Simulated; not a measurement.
Species: At17+. Configuration: [Xe] 4f14.

Calculated with a radial shooting solver on a logarithmic mesh with Libxc functionals: scalar-relativistic Kohn-Sham, LB94 model potential, spin-unpolarised, spherical densities, finite nucleus; Fermi nuclear charge, rms radius 5.5391 fm.

Energy parts (eV):
| part | energy |
|---|---|
| kinetic | 709187.77 |
| electron-nucleus | -1529252.84 |
| Hartree | 211423.45 |
(The LB94 potential has no energy functional, so no total or exchange-correlation energy is given.)

Orbitals (lengths in bohr, moments of r in powers of bohr; r(90%) holds 90 % of the orbital's charge):
orbital	occ.	eigenvalue (eV)	<r>	<r^4>	r(90%)
1s	2	-96535.46	0.01527	2.937e-07	0.0281
2s	2	-17829.10	0.06420	0.00004166	0.0999
2p	6	-15231.93	0.05871	0.00003539	0.0959
3s	2	-4634.454	0.1656	0.001481	0.243
3p	6	-3897.095	0.1681	0.001677	0.251
3d	10	-3177.763	0.1524	0.001285	0.236
4s	2	-1365.846	0.3627	0.03153	0.519
4p	6	-1124.525	0.3873	0.04231	0.560
4d	10	-854.9396	0.4037	0.05432	0.598
4f	14	-559.6519	0.4087	0.06986	0.638
5s	2	-530.2197	0.7483	0.5363	1.05
5p	6	-452.3955	0.8218	0.7866	1.16
5d	0	-360.9723	0.9225	1.279	1.31
6s	0	-286.1073	1.328	5.095	1.83
5f	0	-267.4733	1.082	2.521	1.56
6p	0	-253.5020	1.444	7.177	2.00

The highest occupied level is 5p at -452.40 eV. Summed over all electrons, <r^2> = 12.28 bohr^2, which gives a Langevin (diamagnetic) susceptibility term of -9.73 x 10^-6 cm^3/mol. The density falls to 0.001 e/bohr^3 at r = 1.84 bohr.

The calculation behind this took 4.3 s of wall time on one thread (processor not recorded).
